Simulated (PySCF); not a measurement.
Gas-phase XPS of B(OMe2)H3, computed

Compound: B(OMe2)H3, C2H9BO.
Z-matrix (Å and degrees, PBE0-D3(BJ)/def2-SVP geometry), rows numbered from 1:
```
B 
O   1  1.6383
C   2  1.4211  1  113.77
C   2  1.4209  1  113.81  3  -132.41
H   3  1.0949  2  106.79  1    51.95
H   3  1.1022  2  110.16  1   -67.07
H   3  1.0997  2  109.03  1   171.39
H   4  1.1021  2  110.19  1    67.53
H   4  1.0997  2  109.05  1  -170.89
H   4  1.0948  2  106.78  1   -51.47
H   1  1.2191  2  103.46  3  -173.66
H   1  1.2272  2  104.06  3    66.39
H   1  1.2191  2  103.48  3   -53.61
```

Computed with PySCF, delta-SCF UKS SCAN, pcX-2 on the ionised atom, pcseg-1 elsewhere, spin-free X2C. Binding energies are ΔSCF values: E(core-ionised, relaxed orbitals) − E(ground state) at a fixed geometry, referred to the vacuum level.

Question: List the computed XPS lines with their assignment.

Answer: 
```tsv
atom(s)	environment	level	binding energy (eV)	count
B1	boron bonded to O and 3 H	B 1s	194.40	1
O2	oxygen bonded to B and 2 C	O 1s	540.64	1
C3/C4	carbon bonded to O and 3 H	C 1s	293.19	2
```

Question: Which photon wavelength matches the O 1s of O2 (atom 2) threshold?

Answer: λ = hc/E = 12398.42 eV Å / 540.64 eV = 22.933 Å.

The first atom of each set that the bonding makes equivalent was ionised and stands for the set. Geometry: PBE0-D3(BJ)/def2-SVP; no solvent, vibrations or thermal averaging.

Run time: the PySCF run behind this (13 atoms in its input) needed 39 s of wall time on one thread of AMD EPYC, with a peak memory of 0.46 GiB. The host was shared, so the time is rough.
